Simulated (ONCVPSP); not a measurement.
Building the ONCV potential for Sb (Z = 51) (LDA (Perdew-Wang 92), scalar-relativistic).

The input file (ONCVPSP 4.0.1):

```
# ATOM AND REFERENCE CONFIGURATION
# atsym  z   nc   nv     iexc    psfile
  Sb 51.00    9    2  -001012      upf
#
#   n    l    f
    1    0    2.00
    2    0    2.00
    2    1    6.00
    3    0    2.00
    3    1    6.00
    3    2   10.00
    4    0    2.00
    4    1    6.00
    4    2   10.00
    5    0    2.00
    5    1    3.00
#
# PSEUDOPOTENTIAL AND OPTIMIZATION
# lmax
    1
#
#   l,   rc,      ep,       ncon, nbas, qcut
    0    0.85    0.00    5    9    7.70
    1    2.25    0.00    4    9    3.60
#
# LOCAL POTENTIAL
# lloc, lpopt,  rc(5),   dvloc0
    4    5    0.60   -1.00
#
# VANDERBILT-KLEINMAN-BYLANDER PROJECTORs
# l, nproj, debl
    0    2    3.60
    1    3    2.90
#
# MODEL CORE CHARGE
# icmod, fcfact, rcfact
    2    0.55    1.10
#
# LOG DERIVATIVE ANALYSIS
# epsh1, epsh2, depsh
   -2.00    5.00    0.02
#
# OUTPUT GRID
# rlmax, drl
    6.00    0.01
#
# TEST CONFIGURATIONS
# ncnf
    4
# nvcnf
#   n    l    f
    2
    5    0    2.00
    5    1    2.00
#
    2
    5    0    2.00
    5    1    1.00
#
    2
    5    0    2.00
    5    1    0.00
#
    2
    5    0    1.00
    5    1    0.00
#
```

Command:

```bash
oncvpsp.x < Sb.dat > Sb.out
```

The program printed (shortened: citation, most of the input echo, consistency checks and plot data are left out):

```
[... start of the log left out ...]
    Energy error per electron        Cutoff
         Ha          eV             Ha
         0.01000     0.27211        7.63
         0.00100     0.02721       21.96
         0.00010     0.00272       59.12
         0.00001     0.00027       68.04

Calculating optimized projector #   3

 for l=   1

    Fraction of norm inside rc  0.158689
    Optimizing pswf for qcut=   3.60 a_B^-1,  ecut=   6.48 Ha
    Residual kinetic energy error=  1.54D-01 Ha

    Energy error per electron        Cutoff
         Ha          eV             Ha
         0.01000     0.27211       16.24
         0.00100     0.02721       56.66
         0.00010     0.00272       85.60
         0.00001     0.00027      105.43

Construct Vanderbilt / Kleinmman-Bylander projectors

B matrix Hermiticity error, ll=   0
   1   2    2.8243E-04

  Orthonormal projector coefficients  8.9292E+01  2.9742E+01

B matrix Hermiticity error, ll=   1
   1   2   -1.6830E-04
   1   3    2.1114E-04
   2   3    2.3211E-04

  Orthonormal projector coefficients  1.7937E+01  2.9106E+00  5.9889E-01
oncvpsp: lschvkbb ERROR   1   0 100
```

The run stopped because the bound-state solver with the separable projectors failed.

The run took about 2.4 s on one core of a shared server CPU.
